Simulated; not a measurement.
Reaction (formal exchange of groups at a C–F bond): `N=C(F)[SiH3]` + `CC` → `CCC(=N)[SiH3]` + H–F

Computed with an electronic-structure code on PBE0-D4/def2-TZVP structures; ΔE is electronic, products minus reactants. CBS: MP2 limit from def2 TZ/QZ plus the TZ coupled-cluster correction, frozen cores. This one scheme is used for every species. DFT in def2-TZVPP. B3LYP here is the variant with VWN-RPA as its local correlation; programs differ in this. One conformer a species, not always the lowest.

```csv
level,ΔE (kJ/mol)
B3LYP-D4,3.5
SCS-MP2/def2-QZVPP,-12.9
```

Question: What does CCSD(T)/CBS give? (Estimate.)

Answer: the program gave: -14.7 kJ/mol. The listed levels differ from it by 18.2, 1.8 kJ/mol.

Largest T1 diagnostic among the species: 0.014.

Leaving LDA and LC-ωPBE aside and taking each functional with its dispersion term where it has one, the values, not all of them listed here, spread over 16.1 kJ/mol, from PBE-QIDH to r2SCAN-D4. LDA lies −9.4 kJ/mol from PBE without D4. In def2-TZVPP, CCSD(T) changes the Hartree–Fock value by −24.8 kJ/mol (the triples alone add −1.9 kJ/mol) and MP2 changes it by −32.5 kJ/mol.

CCSD(T)/CBS has its own doubt, a few kJ/mol and more with outer-core shells, so smaller differences from it don't rank the levels.

Wall times of runs on species here (2 to 14 atoms): PBE0-D4/def2-TZVPP single point (4 runs), 0.15 to 5.5 s each on 2 to 4 threads; CCSD(T)/def2-QZVPP single point (2 runs), 0.75 s to 4.8 min each on 2 threads. They ran on Arm Neoverse V1 or Arm Neoverse V2 (where recorded). Some hosts were shared, so the times are rough. The program was a development build.
